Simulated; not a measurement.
Minus the highest occupied eigenvalue as an estimate of the ionisation energy, Ru to Ru19+. The LB94 potential has the -1/r tail that LDA and GGA lack but no energy functional. All-electron calculation, Dirac Kohn-Sham, LB94 model potential, spin-unpolarised, spherical densities, finite nucleus; open shells fill j = l - 1/2 first; Fermi nuclear charge, rms radius 4.4809 fm. Program: a radial shooting solver on a logarithmic mesh with Libxc functionals.

species      configuration   HOMO  -e(HOMO) (eV)  <r> (bohr)  IE, NIST (eV)       kind
Ru            [Kr] 4d7 5s1  5s1/2          8.453        3.13          7.361       exp.
Ru+               [Kr] 4d7  4d5/2         18.645        1.63           16.8  semi-emp.
Ru2+              [Kr] 4d6  4d5/2         31.062        1.52         28.470  semi-emp.
Ru3+              [Kr] 4d5  4d5/2         44.906        1.44             45     theory
Ru4+              [Kr] 4d4  4d3/2         60.439        1.37             59     theory
Ru5+              [Kr] 4d3  4d3/2         76.678        1.31             76     theory
Ru6+              [Kr] 4d2  4d3/2         93.918        1.26             93     theory
Ru7+              [Kr] 4d1  4d3/2         112.10        1.22            110     theory
Ru8+                  [Kr]  4p3/2         178.19        1.04         178.41  semi-emp.
Ru9+     [Ar] 3d10 4s2 4p5  4p3/2         200.05        1.02            198     theory
Ru10+    [Ar] 3d10 4s2 4p4  4p3/2         222.54        1.00            220     theory
Ru11+    [Ar] 3d10 4s2 4p3  4p3/2         245.64       0.982            245     theory
Ru12+    [Ar] 3d10 4s2 4p2  4p1/2         274.49       0.946            271     theory
Ru13+    [Ar] 3d10 4s2 4p1  4p1/2         299.25       0.929          295.9  semi-emp.
Ru14+        [Ar] 3d10 4s2  4s1/2         356.94       0.885            348     theory
Ru15+        [Ar] 3d10 4s1  4s1/2         383.85       0.871          376.3       exp.
Ru16+            [Ar] 3d10  3d5/2         664.40       0.375            670     theory
Ru17+             [Ar] 3d9  3d5/2         721.74       0.369            723     theory
Ru18+             [Ar] 3d8  3d5/2         780.74       0.362            784     theory
Ru19+             [Ar] 3d7  3d5/2         841.37       0.356            845     theory

Reference values: NIST Atomic Spectra Database (exp. = measured, semi-emp. = semi-empirical, theory = theoretical value adopted there). Spin polarisation and multiplet splitting are left out.

Beside tabulated values, note that spin-unpolarised runs miss the spin-polarisation part of the exchange energy of open shells.

Run times: 20 timed runs behind this needed 0.08 to 3.7 s of wall time each (median 0.1 s), on one thread (processor not recorded).
